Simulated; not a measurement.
Problem. Isoelectronic series with 8 electrons, all held in the configuration [He] 2s2 2p4, which need not be the ground one along the series. All-electron calculation, scalar-relativistic Kohn-Sham, SCAN, spin-polarised, spherical densities, finite nucleus; open shells are filled with parallel spins first (spin-orbit coupling, left out, can overturn this in heavy ions); meta-GGA in the generalised Kohn-Sham scheme; Fermi nuclear charge, rms radius of each element as measured or else 0.836 A^(1/3) + 0.57 fm. Program: a radial shooting solver on a logarithmic mesh with Libxc functionals. Total energies (hartree) and mean radii <r> (bohr):

ion     E (hartree)  2p down    2p up  2s down
Co19+   -1140.76099   0.2133   0.2117   0.2448
Br27+   -1982.81235   0.1579   0.1570   0.1823
Tc35+   -3069.44096   0.1250   0.1244   0.1444
Pr51+    -6028.1060  0.08735  0.08709   0.1001
Ho59+    -7936.6263  0.07553  0.07534  0.08577
Re67+   -10165.4199  0.06628  0.06613  0.07439
Bi75+   -12750.5468  0.05882  0.05870  0.06502
Pa83+   -15740.6534  0.05265  0.05256  0.05709
Es91+   -19203.3002  0.04745  0.04738  0.05020
Bh99+   -23234.9656  0.04300  0.04294  0.04407
Mc107+  -27977.1228  0.03913  0.03909  0.03850

Estimate the row of Sb43+.

Solution. E (hartree) -4412.60152; 2p down 0.1030; 2p up 0.1027; 2s down 0.1187.

Time and hardware: 12 timed runs behind this took 0.09 to 0.12 s of wall time each (median 0.1 s), on one thread (processor not recorded).
